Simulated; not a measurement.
CaF2, charge -2, singlet, geometry from GFN2-xTB of the parent state (such geometries of metal compounds can be far from the true shape) (a state made from the parent by changing its charge) (a gas-phase anion, which may not be bound at this level); PBE0/def2-SVP run with an electronic-structure code.

The program was given this input:
Input:
```yaml
crystal:
  periodic: [false, false, false]
  atoms:
    - {symbol: Ca, position_ang: [0.00000000, 0.00000000, 0.00000000]}
    - {symbol: F, position_ang: [0.00000000, 0.00000000, 1.88609121]}
    - {symbol: F, position_ang: [-0.00000000, -0.00000000, -1.88609121]}
basis:
  gaussian:
    orbitals: def2-SVP
hamiltonian:
  xc: pbe0
total_charge: -2
```

Write the output that the program gives for this input, abridged.


```
Functional definition: PBE0
536 factors; integrals over basis functions are off by at most 6.0e-4 eV
mean field evaluation 1: about -23827.6308 eV, gradient 1.3e2 eV
mean field evaluation 2: about -23816.4568 eV, gradient 1.6e2 eV
mean field evaluation 4: about -23855.6119 eV, gradient 6.0e-1 eV
mean field evaluation 8: about -23855.6992 eV, gradient 5.2e-2 eV
mean field evaluation 16: about -23855.6991 eV, gradient 1.5e-5 eV
mean field -23855.69911273 eV, -876.6807724193 hartree, gradient 1.4e-5 eV, S^2 0.000000; 0 other end points of the search recorded, 0 dependent functions left out
reference -23855.69913286 eV, -876.6807731588 hartree; 20, 20 occupied and 32, 32 virtual orbitals, 536 factors
Total energy: -23855.69913286 eV, -876.6807731588 hartree
```
